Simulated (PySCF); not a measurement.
How the electrostatic solvation energy scales with the dielectric constant

System: C₃H₈AlClO, singlet, at a GFN2-xTB geometry (such geometries of metal compounds can be far from the true shape). Level: B3LYP/6-31G in PySCF. Sums are taken with unrounded values, so a last digit can differ.

IEF-PCM at a fixed geometry gives E(solvent) - E(gas) = -5.12 kcal/mol in dimethylsulfoxide (ε = 46.826). Other solvents: acetonitrile (ε = 35.688), toluene (ε = 2.3741), n-hexane (ε = 1.8819).

Task: Estimate the other solvents by scaling with f(ε) = (ε - 1)/(2ε + 1) (Onsager, for a dipole).

Result: f = 0.4842 for dimethylsulfoxide; each estimate is -5.12 × f(ε)/0.4842.
| solvent | f(ε) | estimate (kcal/mol) | IEF-PCM run (kcal/mol) |
|---|---|---|---|
| acetonitrile | 0.4793 | -5.07 | -5.06 |
| toluene | 0.2390 | -2.53 | -2.37 |
| n-hexane | 0.1851 | -1.96 | -1.81 |
The scaling leaves out higher multipoles, the cavity's shape and the solute's polarisation. Cavity and dispersion terms are in neither column.
